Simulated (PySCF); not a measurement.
## How methods differ on the ionisation energy of Am⁸⁴⁺

Am⁸⁴⁺ [Ne] 3s1 [3s1/2^1, M_J = 1/2] → Am⁸⁵⁺ [Ne], as a difference of total energies. Calculation: PySCF 2.14, in an even-tempered Gaussian basis (17 s from 36 bohr⁻², ratio 2.4; 15 p from 47 bohr⁻², ratio 2.4; 4 d from 150 bohr⁻², ratio 2.6; 4 f from 220 bohr⁻², ratio 2.6); the two-component X2C-1e Hamiltonian. Correlated levels: 1s2 frozen; the 50 highest virtual spinors dropped. "Screened" scales the spin-orbit matrix elements by Boettger's factors to mimic the two-electron term; Breit and QED terms are absent.

| method | ionisation energy (eV) |
| --- | --- |
| GHF (spin-free) | 13211.1 |
| GMP2 (spin-free) | 13212.0 |
| GHF (screened spin-orbit) | 13207.8 |
| GMP2 (screened spin-orbit) | 13208.7 |

Breit and QED terms and the two-electron picture change are absent.

For comparison: 13190 ± 200 eV (theoretical estimate listed by NIST; NIST Atomic Spectra Database, ionization energies).
